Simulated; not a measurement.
Input (RI-MP2/def2-QZVPP):
A basis named .json is the Basis Set Exchange file of that set.

Input:
```yaml
crystal:
  periodic: [false, false, false]
  atoms:
    - {symbol: B, position_ang: [-0.92049891, 0.12882452, -0.02652251]}
    - {symbol: N, position_ang: [0.72102801, -0.10090842, 0.02077512]}
    - {symbol: H, position_ang: [-1.31712121, -0.63207209, -0.87706333]}
    - {symbol: H, position_ang: [-1.06386077, 1.29338918, -0.31449670]}
    - {symbol: H, position_ang: [-1.30555189, -0.14538387, 1.08533924]}
    - {symbol: H, position_ang: [0.94651716, -1.06267980, 0.25797112]}
    - {symbol: H, position_ang: [1.15235918, 0.50227379, 0.71520736]}
    - {symbol: H, position_ang: [1.14295601, 0.10670910, -0.87977095]}
basis:
  gaussian:
    orbitals: def2-QZVPP.json
    fitting: {mean_field: def2-universal-jkfit, correlation: def2-QZVPP-RIFIT.json}
magnetization: {spin_polarized: false}
correlation: {method: mp2, electrons: outside_noble_gas}
```

Output:

```
Functional definition: HF
integrals: 0.25 GiB planned
260 factors; integrals over basis functions are off by at most 2.0e0 eV
mean field: 0.61 GiB planned
mean field evaluation 1: about -2247.0834 eV, gradient 2.9e1 eV
mean field evaluation 2: about -2248.9658 eV, gradient 1.2e1 eV
mean field evaluation 4: about -2249.2819 eV, gradient 6.7e-1 eV
mean field evaluation 8: about -2249.2833 eV, gradient 7.3e-7 eV
mean field -2249.28325702 eV, -82.6596350767 hartree, gradient 7.3e-7 eV, S^2 0.000000; 0 other end points of the search recorded, 0 dependent functions left out
2 core orbitals not correlated
618 factors; their error is unknown
reference -2249.28325702 eV, -82.6596350767 hartree; 7, 7 occupied and 285, 285 virtual orbitals, 618 factors
second order -10.61120818 eV of doubles, -0.00000000 eV of singles
Total energy: -2259.89446521 eV, -83.0495897848 hartree
```
